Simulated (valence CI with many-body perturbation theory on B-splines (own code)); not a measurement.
# Ds CVI: magnetic and hyperfine properties of the levels

Calculated by relativistic CI+MBPT: three valence electrons over a frozen Dirac-Fock core [He], radial functions for each j: 11 s, 11 p, 10 d, 8 f, 5 g, 2 h, with the one-electron correlation potential Σ1 (screened to all orders), the two-electron term Σ2, the three-electron term Σ3, Breit, model QED; selected single and double excitations, second order for the rest, scaled by the run's own slope (own B-spline code, finite nucleus).

The last digits are not significant, and no measured levels were compared; by estimate large intervals hold to a few tenths of a per cent, small ones and those within an open d or f shell to about a per cent.

A/g_I is the dipole constant over the nuclear g factor μ/I (μ in nuclear magnetons, uniformly magnetised nucleus), B/Q the quadrupole constant per barn. Both hold the static response of the core; the bare values leave it out. Large factors of s and p1/2 electrons are usually good to 5 to 10 %; those of open d and f shells near neutrality can be off by tens of per cent, and small factors of p3/2, d and f electrons come from cancelling terms and can be off by a factor of two or in sign, in half-filled shells by more. B is blank for J = 1/2, where it vanishes, and for nearly pure S terms. Energies count from the lowest level.

Levels are named by their leading jj configuration (3d3/2^4 stands for four electrons in 3d with j = 3/2), which in mixed levels can hold well under half, so a name can repeat and another be missing. Letters in brackets count levels of one name in rising energy.

| Level | E (× 10³ cm⁻¹) | g | A/g_I (MHz) | A/g_I bare | B/Q (MHz/b) | B/Q bare |
| --- | --- | --- | --- | --- | --- | --- |
| (2s^2 2p1/2) J=1/2 | 0.00 | 0.530 | 9.27e+07 | 9.25e+07 |  |  |
| (2s 2p1/2^2) J=1/2 | 4130.8 | 1.888 | 2.28e+08 | 2.25e+08 |  |  |
| (2s^2 2p3/2) J=3/2 | 83403 | 1.249 | 3220000 | 3270000 | 7070000 | 7080000 |
| (2s 2p1/2 2p3/2) J=3/2 [a] | 86077 | 1.562 | 4.70e+07 | 4.65e+07 | 5450000 | 5460000 |
| (2s 2p1/2 2p3/2) J=5/2 | 86365 | 1.233 | 6.62e+07 | 6.58e+07 | 6690000 | 6700000 |
| (2s 2p1/2 2p3/2) J=3/2 [b] | 87556 | 0.924 | 1300000 | 1620000 | 3270000 | 3270000 |
| (2s 2p1/2 2p3/2) J=1/2 | 87603 | 1.274 | -1.02e+08 | -1.01e+08 |  |  |
| (2p1/2^2 2p3/2) J=3/2 | 91708 | 1.253 | 3030000 | 3180000 | 6940000 | 6950000 |
| (2s 2p3/2^2) J=5/2 | 169740 | 1.371 | 4.85e+07 | 4.81e+07 | 354000 | 355000 |
| (2s 2p3/2^2) J=1/2 | 171350 | 1.862 | 2.30e+08 | 2.28e+08 |  |  |
| (2s 2p3/2^2) J=3/2 | 171370 | 1.125 | -4.22e+07 | -4.16e+07 | -296000 | -296000 |
| (2p1/2 2p3/2^2) J=3/2 | 174300 | 1.393 | -1.50e+07 | -1.48e+07 | 146000 | 147000 |
| (2p1/2 2p3/2^2) J=5/2 | 174390 | 1.106 | 2.11e+07 | 2.12e+07 | -9970 | -9980 |
| (2p1/2 2p3/2^2) J=1/2 | 175320 | 0.530 | 9.34e+07 | 9.32e+07 |  |  |
| (2s^2 3s) J=1/2 | 237040 | 1.946 | 6.75e+07 | 6.71e+07 |  |  |
| (2s^2 3p1/2) J=1/2 | 238260 | 0.620 | 2.90e+07 | 2.90e+07 |  |  |
| (2s 2p1/2 3s) J=1/2 [a] | 239550 | 2.338 | 1.41e+08 | 1.39e+08 |  |  |
| (2s 2p1/2 3s) J=3/2 | 239800 | 1.452 | 1.30e+08 | 1.29e+08 | -237000 | -238000 |
| (2s 2p1/2 3s) J=1/2 [b] | 240430 | 0.555 | 1.19e+08 | 1.18e+08 |  |  |
| (2s 2p1/2 3p1/2) J=1/2 [a] | 240520 | 0.189 | -771000 | -250000 |  |  |
| (2s 2p1/2 3p1/2) J=3/2 | 240750 | 1.006 | 1.17e+08 | 1.16e+08 | -225000 | -226000 |
| (2s 2p1/2 3p1/2) J=1/2 [b] | 241710 | 1.825 | 2.34e+08 | 2.32e+08 |  |  |
| (2p1/2^2 3s) J=1/2 | 244350 | 1.949 | 6.67e+07 | 6.61e+07 |  |  |
| (2p1/2^2 3p1/2) J=1/2 | 245190 | 0.610 | 2.94e+07 | 2.94e+07 |  |  |
| (2p3/2^3) J=3/2 | 258620 | 1.246 | 3080000 | 3230000 | -7130000 | -7140000 |
| (2s^2 3p3/2) J=3/2 | 262920 | 1.296 | 1030000 | 1060000 | 2390000 | 2390000 |
| (2s^2 3d3/2) J=3/2 | 263630 | 0.763 | 661000 | 662000 | 472000 | 474000 |
| (2s 2p1/2 3p3/2) J=3/2 [a] | 265420 | 1.384 | 1.06e+07 | 1.05e+07 | 2350000 | 2350000 |
| (2s 2p1/2 3p3/2) J=5/2 | 265680 | 1.260 | 6.52e+07 | 6.47e+07 | 2140000 | 2150000 |
| (2s 2p1/2 3p3/2) J=3/2 [b] | 265790 | 1.182 | 3.42e+07 | 3.40e+07 | 681000 | 682000 |
| (2s 2p1/2 3p3/2) J=1/2 | 265830 | 1.357 | -1.06e+08 | -1.05e+08 |  |  |
| (2s 2p1/2 3d3/2) J=3/2 [a] | 266020 | 0.587 | -1.47e+07 | -1.44e+07 | 449000 | 450000 |
| (2s 2p1/2 3d3/2) J=5/2 | 266280 | 0.941 | 6.50e+07 | 6.45e+07 | 245000 | 246000 |
| (2s 2p1/2 3d3/2) J=3/2 [b] | 266450 | 1.058 | 5.86e+07 | 5.81e+07 | 279000 | 280000 |
| (2s 2p1/2 3d3/2) J=1/2 | 266510 | 0.466 | -1.07e+08 | -1.06e+08 |  |  |
| (2s^2 3d5/2) J=5/2 | 268820 | 1.166 | 252000 | 252000 | 450000 | 452000 |
| (2p1/2^2 3p3/2) J=3/2 | 270020 | 1.294 | 491000 | 536000 | 2340000 | 2340000 |
| (2p1/2^2 3d3/2) J=3/2 | 270570 | 0.762 | 565000 | 563000 | 449000 | 451000 |
| (2s 2p1/2 3d5/2) J=5/2 [a] | 271230 | 1.280 | 1.29e+07 | 1.28e+07 | 441000 | 443000 |
| (2s 2p1/2 3d5/2) J=7/2 | 271490 | 1.177 | 4.64e+07 | 4.60e+07 | 204000 | 206000 |

Time and hardware: the run behind this took 1.8 min (wall time) on one thread of Arm Neoverse V1. The host was shared, so the time is rough.
